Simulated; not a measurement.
# Nudged elastic band run: AlCl₄FH₄OW

input.yaml

```yaml
crystal:
  periodic: [false, false, false]
  atoms:
    - { symbol: W, position_ang: [0.401862, 0.095745, -0.463116] }
    - { symbol: H, position_ang: [-0.804416, 0.570113, 0.717026] }
    - { symbol: F, position_ang: [2.162372, 0.067181, 0.190014] }
    - { symbol: Cl, position_ang: [0.548078, 2.363351, -0.512952] }
    - { symbol: Cl, position_ang: [-2.007281, 0.197597, -1.246351] }
    - { symbol: Cl, position_ang: [0.039891, -1.829529, 0.716367] }
    - { symbol: Cl, position_ang: [0.524691, -0.610353, -2.644387] }
    - { symbol: O, position_ang: [-1.937391, 1.059568, 1.762869] }
    - { symbol: Al, position_ang: [-3.290441, 1.1789, 0.573761] }
    - { symbol: H, position_ang: [-4.465801, 0.115579, 0.805603] }
    - { symbol: H, position_ang: [-3.496089, 2.668168, 0.038081] }
    - { symbol: H, position_ang: [-1.970679, 0.32348, 2.401086] }
basis:
  gaussian: { orbitals: def2-SVP }
hamiltonian:
  xc: pbe
neb:
  order_check: false
  images: 9
  f_tol: 0.05
  max_iterations: 60
  final_atoms:
    - { symbol: W, position_ang: [-0.111931, 0.18874617, -0.58461025] }
    - { symbol: H, position_ang: [-0.67145901, 1.52499271, 3.08812281] }
    - { symbol: F, position_ang: [0.18433466, -0.14350406, 1.25007205] }
    - { symbol: Cl, position_ang: [1.68103645, 1.57329246, -0.63554807] }
    - { symbol: Cl, position_ang: [-2.222415, -1.39120772, -0.32767944] }
    - { symbol: Cl, position_ang: [0.8838648, -1.88712457, -0.93698361] }
    - { symbol: Cl, position_ang: [-0.46901909, 0.32671426, -2.86215857] }
    - { symbol: O, position_ang: [-1.48336826, 1.29594549, -0.23312322] }
    - { symbol: Al, position_ang: [-3.26624877, 0.66378119, 0.00604553] }
    - { symbol: H, position_ang: [-4.11344971, 1.05058702, -1.28364623] }
    - { symbol: H, position_ang: [-3.69607128, 0.82631438, 1.52705168] }
    - { symbol: H, position_ang: [-1.01047781, 2.17126266, 3.33045832] }
  initial_path:
    images:
      - { positions_ang: [[0.401862, 0.095745, -0.463116], [-0.804416, 0.570113, 0.717026], [2.162372, 0.067181, 0.190014], [0.548078, 2.363351, -0.512952], [-2.007281, 0.197597, -1.246351], [0.039891, -1.829529, 0.716367], [0.524691, -0.610353, -2.644387], [-1.937391, 1.059568, 1.762869], [-3.290441, 1.1789, 0.573761], [-4.465801, 0.115579, 0.805603], [-3.496089, 2.668168, 0.038081], [-1.970679, 0.32348, 2.401086]] }
      - { positions_ang: [[0.32083886, 0.0717098, -0.35971073], [-0.64518165, 0.49075486, 0.99650814], [2.09923635, 0.04631382, 0.1639336], [0.44122493, 2.361597, -0.44523508], [-2.08446197, 0.15647898, -0.98777191], [0.02784878, -1.9443118, 0.62953122], [0.42025446, -0.53883337, -2.58053988], [-1.8682712, 1.13778967, 1.5339034], [-3.2896618, 1.21961854, 0.47462836], [-4.34813292, 0.10181441, 0.55055708], [-3.63303593, 2.6662481, 0.06099996], [-1.73586192, 0.43061999, 2.30119683]] }
      - { positions_ang: [[0.23981571, 0.0476746, -0.25630545], [-0.48594729, 0.41139672, 1.27599028], [2.0361007, 0.02544663, 0.1378532], [0.33437187, 2.35984299, -0.37751815], [-2.16164293, 0.11536097, -0.72919281], [0.01580656, -2.05909459, 0.54269545], [0.31581791, -0.46731374, -2.51669277], [-1.79915139, 1.21601134, 1.3049378], [-3.28888259, 1.26033708, 0.37549573], [-4.23046485, 0.08804982, 0.29551115], [-3.76998286, 2.6643282, 0.08391892], [-1.50104484, 0.53775998, 2.20130766]] }
      - { positions_ang: [[0.15879257, 0.0236394, -0.15290018], [-0.32671294, 0.33203858, 1.55547241], [1.97296505, 0.00457945, 0.11177281], [0.2275188, 2.35808899, -0.30980123], [-2.2388239, 0.07424295, -0.47061372], [0.00376435, -2.17387739, 0.45585967], [0.21138137, -0.39579412, -2.45284565], [-1.73003159, 1.29423301, 1.0759722], [-3.28810339, 1.30105562, 0.27636309], [-4.11279677, 0.07428523, 0.04046523], [-3.90692979, 2.6624083, 0.10683788], [-1.26622776, 0.64489997, 2.10141849]] }
      - { positions_ang: [[0.07776943, -0.0003958, -0.04949491], [-0.16747858, 0.25268044, 1.83495455], [1.90982939, -0.01628773, 0.08569241], [0.12066573, 2.35633499, -0.2420843], [-2.31600487, 0.03312494, -0.21203463], [-0.00827787, -2.28866018, 0.36902389], [0.10694482, -0.32427449, -2.38899854], [-1.66091179, 1.37245468, 0.84700661], [-3.28732419, 1.34177416, 0.17723046], [-3.99512869, 0.06052064, -0.2145807], [-4.04387672, 2.66048839, 0.12975684], [-1.03141068, 0.75203996, 2.00152932]] }
      - { positions_ang: [[-0.00325371, -0.024431, 0.05391037], [-0.00824423, 0.1733223, 2.11443669], [1.84669374, -0.03715491, 0.05961201], [0.01381266, 2.35458098, -0.17436738], [-2.39318583, -0.00799308, 0.04654446], [-0.02032009, -2.40344298, 0.28218812], [0.00250828, -0.25275486, -2.32515142], [-1.59179198, 1.45067635, 0.61804101], [-3.28654498, 1.3824927, 0.07809782], [-3.87746061, 0.04675605, -0.46962662], [-4.18082364, 2.65856849, 0.1526758], [-0.7965936, 0.85917995, 1.90164015]] }
      - { positions_ang: [[-0.02498917, 0.01820444, -0.07379376], [-0.14088718, 0.44365639, 2.30917391], [1.51422193, -0.05842474, 0.29770402], [0.34725742, 2.19832328, -0.26660352], [-2.35903167, -0.28463601, -0.02830032], [0.16051689, -2.3001793, 0.03835377], [-0.09179719, -0.13686104, -2.43255285], [-1.57010724, 1.41973018, 0.44780816], [-3.28248574, 1.2387504, 0.06368736], [-3.92465843, 0.24752224, -0.63243054], [-4.08387317, 2.29211767, 0.42755098], [-0.83937044, 1.12159649, 2.18740378]] }
      - { positions_ang: [[-0.04672463, 0.06083987, -0.20149788], [-0.27353014, 0.71399047, 2.50391114], [1.18175011, -0.07969457, 0.53579602], [0.68070218, 2.04206557, -0.35883965], [-2.3248775, -0.56127893, -0.1031451], [0.34135387, -2.19691562, -0.20548057], [-0.18610267, -0.02096721, -2.53995428], [-1.54842249, 1.38878401, 0.27757532], [-3.2784265, 1.0950081, 0.0492769], [-3.97185625, 0.44828843, -0.79523446], [-3.9869227, 1.92566685, 0.70242615], [-0.88214728, 1.38401303, 2.47316742]] }
      - { positions_ang: [[-0.06846009, 0.1034753, -0.329202], [-0.4061731, 0.98432455, 2.69864836], [0.84927829, -0.1009644, 0.77388803], [1.01414694, 1.88580787, -0.45107579], [-2.29072333, -0.83792186, -0.17798988], [0.52219085, -2.09365193, -0.44931492], [-0.28040814, 0.09492661, -2.64735571], [-1.52673775, 1.35783783, 0.10734247], [-3.27436726, 0.9512658, 0.03486644], [-4.01905407, 0.64905463, -0.95803838], [-3.88997222, 1.55921603, 0.97730133], [-0.92492412, 1.64642957, 2.75893105]] }
      - { positions_ang: [[-0.09019555, 0.14611074, -0.45690613], [-0.53881606, 1.25465863, 2.89338559], [0.51680648, -0.12223423, 1.01198004], [1.3475917, 1.72955017, -0.54331193], [-2.25656916, -1.11456479, -0.25283466], [0.70302783, -1.99038825, -0.69314926], [-0.37471361, 0.21082044, -2.75475714], [-1.505053, 1.32689166, -0.06289038], [-3.27030801, 0.80752349, 0.02045598], [-4.06625189, 0.84982082, -1.12084231], [-3.79302175, 1.1927652, 1.25217651], [-0.96770096, 1.90884612, 3.04469469]] }
      - { positions_ang: [[-0.111931, 0.18874617, -0.58461025], [-0.67145901, 1.52499271, 3.08812281], [0.18433466, -0.14350406, 1.25007205], [1.68103645, 1.57329246, -0.63554807], [-2.222415, -1.39120772, -0.32767944], [0.8838648, -1.88712457, -0.93698361], [-0.46901909, 0.32671426, -2.86215857], [-1.48336826, 1.29594549, -0.23312322], [-3.26624877, 0.66378119, 0.00604553], [-4.11344971, 1.05058702, -1.28364623], [-3.69607128, 0.82631438, 1.52705168], [-1.01047781, 2.17126266, 3.33045832]] }
```

Run as:

```bash
$ dft run input.yaml --threads 4 --pin off --max-ram 5120MiB --backend cpu --events-out ev --progress --plain --runs-dir out
```

Output, in part (warnings, iteration lines):

```
NEB end point (image 0): max|allowed force component| = 2.956e-2 eV/Å (the criterion of neb.relax_end_points is 1.000e-2)
NEB end point (image 10): max|allowed force component| = 1.783e-2 eV/Å (the criterion of neb.relax_end_points is 1.000e-2)
NEB iter   1: max|band force component| = 3.597e1 eV/Å  barrier→ = 15.9283 eV  barrier← = 17.4008 eV  Δτ_max = 0.2000 Å  (1905 SCF iters)
NEB iter   2: max|band force component| = 1.350e1 eV/Å  barrier→ = 9.0856 eV  barrier← = 10.5581 eV  Δτ_max = 0.2000 Å  (467 SCF iters)
NEB iter   3: max|band force component| = 8.075e0 eV/Å  barrier→ = 6.1286 eV  barrier← = 7.6012 eV  Δτ_max = 0.2000 Å  (439 SCF iters)
NEB iter   4: max|band force component| = 4.536e0 eV/Å  barrier→ = 3.9390 eV  barrier← = 5.4116 eV  Δτ_max = 0.2000 Å  (432 SCF iters)
NEB iter   5: max|band force component| = 3.418e0 eV/Å  barrier→ = 2.5689 eV  barrier← = 4.0415 eV  Δτ_max = 0.2000 Å  (408 SCF iters)
NEB iter   6: max|band force component| = 5.534e0 eV/Å  barrier→ = 2.1332 eV  barrier← = 3.6058 eV  Δτ_max = 0.1024 Å  (392 SCF iters)
NEB iter   7: max|band force component| = 1.629e0 eV/Å  barrier→ = 1.5939 eV  barrier← = 3.0664 eV  Δτ_max = 0.2000 Å  (367 SCF iters)
NEB iter   8: max|band force component| = 1.587e0 eV/Å  barrier→ = 1.3112 eV  barrier← = 2.7837 eV  Δτ_max = 0.1018 Å  (374 SCF iters)
NEB iter   9: max|band force component| = 7.118e-1 eV/Å  barrier→ = 1.0937 eV  barrier← = 2.5663 eV  Δτ_max = 0.2000 Å  (366 SCF iters)
NEB iter  10: max|band force component| = 7.115e-1 eV/Å  barrier→ = 0.9026 eV  barrier← = 2.3751 eV  Δτ_max = 0.1012 Å  (371 SCF iters)
NEB iter  11: max|band force component| = 7.319e-1 eV/Å  barrier→ = 0.7574 eV  barrier← = 2.2299 eV  Δτ_max = 0.1022 Å  (361 SCF iters)
NEB iter  12: max|band force component| = 9.023e-1 eV/Å  barrier→ = 0.6319 eV  barrier← = 2.1044 eV  Δτ_max = 0.2000 Å  (364 SCF iters)
NEB iter  13: max|band force component| = 7.777e-1 eV/Å  barrier→ = 0.3372 eV  barrier← = 1.8097 eV  Δτ_max = 0.2000 Å  (361 SCF iters)
NEB iter  14: max|band force component| = 8.768e-1 eV/Å  barrier→ = 0.1167 eV  barrier← = 1.5892 eV  Δτ_max = 0.1017 Å  (364 SCF iters)
NEB iter  15: max|band force component| = 5.533e-1 eV/Å  barrier→ = 0.0944 eV  barrier← = 1.5670 eV  Δτ_max = 0.1013 Å  (348 SCF iters)
NEB iter  16: max|band force component| = 5.509e-1 eV/Å  barrier→ = 0.0793 eV  barrier← = 1.5518 eV  Δτ_max = 0.2000 Å  (353 SCF iters)
NEB iter  17: max|band force component| = 5.785e-1 eV/Å  barrier→ = 0.0659 eV  barrier← = 1.5384 eV  Δτ_max = 0.2000 Å  (363 SCF iters)
NEB iter  18: max|band force component| = 7.702e-1 eV/Å  barrier→ = 0.0660 eV  barrier← = 1.5385 eV  Δτ_max = 0.1005 Å  (365 SCF iters)
NEB iter  19: max|band force component| = 8.633e-1 eV/Å  barrier→ = 0.0610 eV  barrier← = 1.5336 eV  Δτ_max = 0.1021 Å  (345 SCF iters)
NEB iter  20: max|band force component| = 7.439e-1 eV/Å  barrier→ = 0.0541 eV  barrier← = 1.5267 eV  Δτ_max = 0.1009 Å  (348 SCF iters)
NEB iter  21: max|band force component| = 4.207e-1 eV/Å  barrier→ = 0.0489 eV  barrier← = 1.5215 eV  CI = image 1  Δτ_max = 0.2000 Å  (352 SCF iters)
NEB iter  22: max|band force component| = 3.903e-1 eV/Å  barrier→ = 0.0735 eV  barrier← = 1.5461 eV  CI = image 1  Δτ_max = 0.2000 Å  (354 SCF iters)
NEB iter  23: max|band force component| = 5.720e-1 eV/Å  barrier→ = 0.0905 eV  barrier← = 1.5630 eV  CI = image 1  Δτ_max = 0.1020 Å  (352 SCF iters)
NEB iter  24: max|band force component| = 5.403e-1 eV/Å  barrier→ = 0.1180 eV  barrier← = 1.5905 eV  CI = image 1  Δτ_max = 0.1013 Å  (334 SCF iters)
NEB iter  25: max|band force component| = 5.459e-1 eV/Å  barrier→ = 0.1458 eV  barrier← = 1.6184 eV  CI = image 1  Δτ_max = 0.1006 Å  (338 SCF iters)
NEB iter  26: max|band force component| = 4.200e-1 eV/Å  barrier→ = 0.1320 eV  barrier← = 1.6046 eV  CI = image 1  Δτ_max = 0.1002 Å  (349 SCF iters)
NEB iter  27: max|band force component| = 5.913e-1 eV/Å  barrier→ = 0.1287 eV  barrier← = 1.6012 eV  CI = image 1  Δτ_max = 0.0502 Å  (331 SCF iters)
NEB iter  28: max|band force component| = 4.032e-1 eV/Å  barrier→ = 0.1298 eV  barrier← = 1.6023 eV  CI = image 1  Δτ_max = 0.0502 Å  (315 SCF iters)
NEB iter  29: max|band force component| = 1.981e-1 eV/Å  barrier→ = 0.1320 eV  barrier← = 1.6046 eV  CI = image 1  Δτ_max = 0.1000 Å  (320 SCF iters)
NEB iter  30: max|band force component| = 1.902e-1 eV/Å  barrier→ = 0.1366 eV  barrier← = 1.6091 eV  CI = image 1  Δτ_max = 0.1010 Å  (334 SCF iters)
NEB iter  31: max|band force component| = 3.716e-1 eV/Å  barrier→ = 0.1881 eV  barrier← = 1.6606 eV  CI = image 1  Δτ_max = 0.0501 Å  (343 SCF iters)
NEB iter  32: max|band force component| = 3.047e-1 eV/Å  barrier→ = 0.1728 eV  barrier← = 1.6454 eV  CI = image 1  Δτ_max = 0.1021 Å  (319 SCF iters)
NEB iter  33: max|band force component| = 2.402e-1 eV/Å  barrier→ = 0.1690 eV  barrier← = 1.6415 eV  CI = image 1  Δτ_max = 0.1003 Å  (326 SCF iters)
NEB iter  34: max|band force component| = 2.686e-1 eV/Å  barrier→ = 0.1625 eV  barrier← = 1.6350 eV  CI = image 1  Δτ_max = 0.1000 Å  (332 SCF iters)
NEB iter  35: max|band force component| = 3.459e-1 eV/Å  barrier→ = 0.1473 eV  barrier← = 1.6199 eV  CI = image 1  Δτ_max = 0.0502 Å  (332 SCF iters)
NEB iter  36: max|band force component| = 2.119e-1 eV/Å  barrier→ = 0.1372 eV  barrier← = 1.6098 eV  CI = image 1  Δτ_max = 0.0503 Å  (318 SCF iters)
NEB iter  37: max|band force component| = 2.098e-1 eV/Å  barrier→ = 0.1307 eV  barrier← = 1.6033 eV  CI = image 1  Δτ_max = 0.0993 Å  (325 SCF iters)
NEB iter  38: max|band force component| = 2.014e-1 eV/Å  barrier→ = 0.1196 eV  barrier← = 1.5922 eV  CI = image 1  Δτ_max = 0.1002 Å  (327 SCF iters)
NEB iter  39: max|band force component| = 2.225e-1 eV/Å  barrier→ = 0.1137 eV  barrier← = 1.5863 eV  CI = image 1  Δτ_max = 0.0503 Å  (324 SCF iters)
NEB iter  40: max|band force component| = 2.685e-1 eV/Å  barrier→ = 0.1102 eV  barrier← = 1.5827 eV  CI = image 1  Δτ_max = 0.0252 Å  (320 SCF iters)
NEB iter  41: max|band force component| = 1.981e-1 eV/Å  barrier→ = 0.1085 eV  barrier← = 1.5810 eV  CI = image 1  Δτ_max = 0.0251 Å  (319 SCF iters)
NEB iter  42: max|band force component| = 8.096e-2 eV/Å  barrier→ = 0.1067 eV  barrier← = 1.5793 eV  CI = image 1  Δτ_max = 0.0502 Å  (319 SCF iters)
NEB iter  43: max|band force component| = 1.298e-1 eV/Å  barrier→ = 0.1035 eV  barrier← = 1.5761 eV  CI = image 1  Δτ_max = 0.0250 Å  (318 SCF iters)
NEB iter  44: max|band force component| = 1.159e-1 eV/Å  barrier→ = 0.1023 eV  barrier← = 1.5748 eV  CI = image 1  Δτ_max = 0.0250 Å  (321 SCF iters)
NEB iter  45: max|band force component| = 1.702e-1 eV/Å  barrier→ = 0.1008 eV  barrier← = 1.5734 eV  CI = image 1  Δτ_max = 0.0250 Å  (326 SCF iters)
NEB iter  46: max|band force component| = 2.095e-1 eV/Å  barrier→ = 0.0991 eV  barrier← = 1.5716 eV  CI = image 1  Δτ_max = 0.0500 Å  (323 SCF iters)
NEB iter  47: max|band force component| = 3.997e-1 eV/Å  barrier→ = 0.0991 eV  barrier← = 1.5717 eV  CI = image 1  Δτ_max = 0.1004 Å  (316 SCF iters)
NEB iter  48: max|band force component| = 4.022e-1 eV/Å  barrier→ = 0.0975 eV  barrier← = 1.5701 eV  CI = image 1  Δτ_max = 0.1998 Å  (329 SCF iters)
NEB iter  49: max|band force component| = 4.109e-1 eV/Å  barrier→ = 0.0956 eV  barrier← = 1.5682 eV  CI = image 1  Δτ_max = 0.2000 Å  (341 SCF iters)
NEB iter  50: max|band force component| = 3.281e-1 eV/Å  barrier→ = 0.0938 eV  barrier← = 1.5663 eV  CI = image 1  Δτ_max = 0.2000 Å  (347 SCF iters)
NEB iter  51: max|band force component| = 4.530e-1 eV/Å  barrier→ = 0.0924 eV  barrier← = 1.5649 eV  CI = image 1  Δτ_max = 0.1005 Å  (349 SCF iters)
NEB iter  52: max|band force component| = 3.170e-1 eV/Å  barrier→ = 0.0914 eV  barrier← = 1.5640 eV  CI = image 1  Δτ_max = 0.1013 Å  (336 SCF iters)
NEB iter  53: max|band force component| = 1.877e-1 eV/Å  barrier→ = 0.0907 eV  barrier← = 1.5633 eV  CI = image 1  Δτ_max = 0.2000 Å  (317 SCF iters)
NEB iter  54: max|band force component| = 2.803e-1 eV/Å  barrier→ = 0.0901 eV  barrier← = 1.5626 eV  CI = image 1  Δτ_max = 0.0963 Å  (330 SCF iters)
NEB iter  55: max|band force component| = 2.214e-1 eV/Å  barrier→ = 0.0897 eV  barrier← = 1.5623 eV  CI = image 1  Δτ_max = 0.1002 Å  (321 SCF iters)
NEB iter  56: max|band force component| = 1.760e-1 eV/Å  barrier→ = 0.0891 eV  barrier← = 1.5617 eV  CI = image 1  Δτ_max = 0.1007 Å  (318 SCF iters)
NEB iter  57: max|band force component| = 1.538e-1 eV/Å  barrier→ = 0.0884 eV  barrier← = 1.5610 eV  CI = image 1  Δτ_max = 0.1001 Å  (323 SCF iters)
NEB iter  58: max|band force component| = 2.094e-1 eV/Å  barrier→ = 0.0877 eV  barrier← = 1.5602 eV  CI = image 1  Δτ_max = 0.0504 Å  (329 SCF iters)
NEB iter  59: max|band force component| = 1.282e-1 eV/Å  barrier→ = 0.0872 eV  barrier← = 1.5597 eV  CI = image 1  Δτ_max = 0.0505 Å  (320 SCF iters)
NEB iter  60: max|band force component| = 1.441e-1 eV/Å  barrier→ = 0.0867 eV  barrier← = 1.5592 eV  CI = image 1  Δτ_max = 0.0252 Å  (317 SCF iters)
Error: NEB band did not converge after 60 iterations: max|band force component| = 1.44e-1 eV/Å (threshold 5.0e-2); raise `neb.max_iterations` in a new run, which can start from the last band evaluated (`neb.initial_path`, with `crystal.atoms` and `neb.final_atoms` set to its first and last images), …
```

It did not converge within its limit. The band didn't meet its force threshold, so its energies are provisional: the largest band force was still 0.14 eV/Å, and over the last iterations the top stayed at 0.09 eV. Neighbouring images lie up to 2.6 Å apart, so the band is torn or far too coarse. The orbitals stay closed-shell, which can raise the energy where a bond breaks towards radicals; this wasn't checked here.

Final band (atoms are numbered from 1 in the order of the input):

```
image  path coordinate (Å)  energy (eV)  W1–H2 (Å)  O8–H12 (Å)  W1–O8 (Å)
    0                 0.00        0.000       1.75        0.97       3.37
    1                 1.41        0.087       1.75        0.97       3.34
    2                 4.03       -0.737       1.68        0.98       2.12
    3                 6.64       -0.742       1.68        0.98       2.11
    4                 9.26       -1.371       3.56        2.65       1.80
    5                11.88       -1.318       3.93        4.01       1.73
    6                14.49       -1.245       3.93        4.11       1.73
    7                17.11       -0.909       3.78        3.30       1.70
    8                19.73       -0.938       3.88        3.55       1.70
    9                22.36       -1.290       4.36        4.24       1.73
   10                25.01       -1.473       3.95        3.70       1.80
```

The run took 26 min on 4 threads of AMD EPYC 7B13 (Zen 3) (shared host), peak memory 0.38 GiB.
